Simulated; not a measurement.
Reactions of C$_{2}$H$_{8}$Cl$_{2}$GeSi (`Cl[SiH](Cl)C[CH2][GeH3]`).

Gas-phase electronic energies from the program, PBE0-D4/def2-TZVP geometries. CCSD(T)/CBS is the MP2 limit (def2-TZVPP, def2-QZVPP) plus CCSD(T) − MP2 in def2-TZVPP, frozen cores. This one scheme is used for every species. DFT in def2-TZVPP. For Ge outer-core shells are correlated without core-valence functions, which leaves a few kJ/mol of doubt a bond. Scalar relativity is left out up to krypton. One conformer a species, not always the lowest.

| reaction | CCSD/CBS(def2) (kJ/mol) | ωB97X-V (kJ/mol) | B2PLYP (kJ/mol) | PBE-D4 (kJ/mol) | CCSD(T)/CBS(def2) (kJ/mol) |
| --- | --- | --- | --- | --- | --- |
| `Cl[SiH](Cl)C[CH2][GeH3]` + `[OH][GeH3]` → `Cl[SiH](Cl)[O][GeH3]` + `C[CH2][GeH3]` | -134 | -130 | -137 | -116 | -130 |
| `Cl[SiH](Cl)C[CH2][GeH3]` + `C=C[SiH2]S` → `C=C[SiH2]S[SiH](Cl)Cl` + `C[CH2][GeH3]` | -65 | -65 | -65 | -71 | -67 |
| `Cl[SiH](Cl)C[CH2][GeH3]` + HCl → `Cl[SiH](Cl)Cl` + `C[CH2][GeH3]` | -93 | -92 | -99 | -90 | -90 |
| `Cl[SiH](Cl)C[CH2][GeH3]` + CH₃SH → `C[S][GeH3]` + `CC[SiH](Cl)Cl` | -64 | -66 | -70 | -68 | -63 |
| `Cl[SiH](Cl)C[CH2][GeH3]` + `C=CS` → `C=[C](S)[GeH3]` + `CC[SiH](Cl)Cl` | -13 | -13 | -16 | -13 | -14 |
| `Cl[SiH](Cl)C[CH2][GeH3]` + `F[SiH2]F` → `F[SiH](F)[CH2][GeH3]` + `C[SiH](Cl)Cl` | -79 | -79 | -82 | -79 | -77 |
| `Cl[SiH](Cl)C[CH2][GeH3]` + H₂ → `CC[SiH](Cl)Cl` + GeH₄ | -44 | -47 | -52 | -42 | -39 |
| `Cl[SiH](Cl)C[CH2][GeH3]` + `C[SiH2]N` → `C[SiH2][NH][GeH3]` + `CC[SiH](Cl)Cl` | -32 | -33 | -37 | -27 | -30 |
| `Cl[SiH](Cl)C[CH2][GeH3]` + H₂ → `C[SiH](Cl)Cl` + `[CH3][GeH3]` | -84 | -82 | -92 | -77 | -78 |
| `Cl[SiH](Cl)C[CH2][GeH3]` + `N[SiH3]` → `[SiH3]N[CH2][GeH3]` + `C[SiH](Cl)Cl` | 32 | 28 | 25 | 27 | 33 |

Largest T1 diagnostic: 0.012, for `C=[C](S)[GeH3]`.

Wall-clock times of runs on species here (2 to 14 atoms): PBE-D4/def2-TZVPP single point (23 runs), 0.1 to 11 s each on 2 to 4 threads, plus one NVIDIA H100 GPU for 2 of the runs; PBE0-D4/def2-TZVP vibrational analysis (19 runs), 0.15 s to 3.6 min each on 2 to 4 threads, plus one NVIDIA H100 GPU for one of the runs. They ran on various AMD EPYC, Arm Neoverse and Intel Xeon processors (where recorded). Some hosts and some GPUs were shared, and the program was a development build.
